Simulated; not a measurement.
Reactions of `C=C1CC1(F)[SiH3]`.

Isolated molecules relaxed with PBE0-D4/def2-TZVP; ΔE leaves out vibrations. CBS: MP2 limit from def2 TZ/QZ plus the TZ coupled-cluster correction, frozen cores. This one scheme is used for every species, atoms too. No spin–orbit coupling; open shells (•) take unrestricted orbitals. Spin–orbit coupling would lower the free atoms: a little for C, F, Si. For Br outer-core shells are correlated without core-valence functions, so the limit isn't a true one: a few kJ/mol of doubt a bond, and 10 to 20 or more in all where bonds break to atoms. Scalar relativity is left out up to krypton. One conformer a species, not always the lowest.

Problem. Order these by ΔE at CCSD(T)/CBS, lowest first. (An estimate is asked.)
A. `C=C1CC1(F)[SiH3]` + `NC(O)O` → `NC(O)O[SiH3]` + `C=C1CC1F`
B. `C=C1CC1(F)[SiH3]` → `C=C1CC1F` + `[SiH2]`
C. `C=C1CC1(F)[SiH3]` → 4 C• + F• + 7 H• + Si•
D. `C=C1CC1(F)[SiH3]` + H₂ → `C=C1CC1F` + SiH₄
E. `C=C1CC1(F)[SiH3]` + `CO[SiH](O)Cl` → `CO[SiH](Cl)O[SiH3]` + `C=C1CC1F`
F. `C=C1CC1(F)[SiH3]` + `N[SiH](F)Br` → `F[SiH](Br)N[SiH3]` + `C=C1CC1F`

Solution. E (-25.9 kcal/mol), A (-20.6 kcal/mol), F (-13.9 kcal/mol), D (-5.8 kcal/mol), B (+55.4 kcal/mol), C (+1205.4 kcal/mol).

Largest T1 diagnostic: 0.014, for `[SiH2]`.

Wall times of runs on species here (2 to 13 atoms): PBE0-D4/def2-TZVP relaxation (11 runs), 0.15 to 77 s each on 2 to 4 threads, plus one NVIDIA H100 GPU for 2 of the runs; PBE0-D4/def2-TZVP vibrational analysis (6 runs), 0.15 s to 4.7 min each on 2 threads. They ran on various AMD EPYC, Arm Neoverse and Intel Xeon processors (where recorded). Some hosts and some GPUs were shared, and the program was a development build.
